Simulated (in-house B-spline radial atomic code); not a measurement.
RPA and G0W0 on LC-wPBE: the lawrencium ion Lr⁺

Configuration [Rn] 5f14 7s2, mean-field start LC-wPBE. Computed with a B-spline radial code for spherical atoms: all electrons, scalar-relativistic (spin-free one-electron X2C), finite nucleus, each spin shell either full or empty, empty states to l = 9 with an (l + 1/2)⁻⁴ tail; G0W0 by contour deformation at full frequency.

Without the two-electron picture change, the correlation of inner shells comes somewhat too large for so heavy an element.

Command:
```bash
python run_gw.py task.json out
```
Settings (radii: box in bohr, nucleus in fm):
```
Z                        103
electrons                102
configuration            [Rn] 5f14 7s2
hamiltonian              x2c
method                   lc_wpbe
lmax                     9
rms_radius               5.94651
spin_polarised           False
box_radius               23.78
intervals                69
ion_configuration        [Rn] 5f14 7s1
```

Time taken, with all properties: 25 s on 1 thread of Arm Neoverse V2 (shared host).

Energies (hartree):

```
                                     term         value
                         mean-field total  -37555.34193
Hartree-Fock functional on these orbitals  -37543.29332
                      direct second order       -11.258
                    second-order exchange        2.6913
                         SOSEX correction        2.5215
```

**Question.** What is the RPA correlation energy, and what remains with SOSEX?

**Answer.** RPA gives -9.7784 hartree (-2.61 eV per electron); RPA + SOSEX gives -7.2569, and the second-order doubles -8.5667 hartree (no singles). RPA lacks exchange-type terms and so overcorrelates at short range.

Quasi-particle levels (eV):

| level | occupied | mean field | Σx - vxc | Σc | QP weight | G0W0 |
| --- | --- | --- | --- | --- | --- | --- |
| 7s | yes | -14.144 | 1.01 | ? | ? | ? |
| 5f | yes | -24.613 | -4.72 | 1.84 | 0.890 | -27.491 |
| 6d | no | -4.305 | 1.38 | -1.65 | 0.943 | -4.566 |

G0W0 = mean field + (Σx - vxc) + Σc, with Σc (partial-wave tail included) taken at the quasi-particle energy. Only the outer levels were computed. Levels of low weight are left out.

**Question.** Where does G0W0 put 7s?

**Answer.** At -14.614 eV, with Σc = -1.48 eV and a quasi-particle weight of 0.956. The tabulated removal energy is 14.54 ± 0.04 eV (NIST, tabulated theory); the calculation leaves out spin-orbit coupling, Breit and QED terms, and what these don't explain is the method's own error.

**Question.** What does it cost to remove one electron (to [Rn] 5f14 7s1) by differences of total energies, each species on its own start (correlation terms add to the Hartree-Fock functional)?

**Answer.** LC-wPBE 14.099 eV, Hartree-Fock functional 12.962 eV, + RPA 14.397 eV, + RPA + SOSEX 14.117 eV, + second order 15.022 eV. Tabulated: 14.54 ± 0.04 eV (NIST, tabulated theory); the calculation leaves out spin-orbit coupling, Breit and QED terms, and what these don't explain is the method's own error.
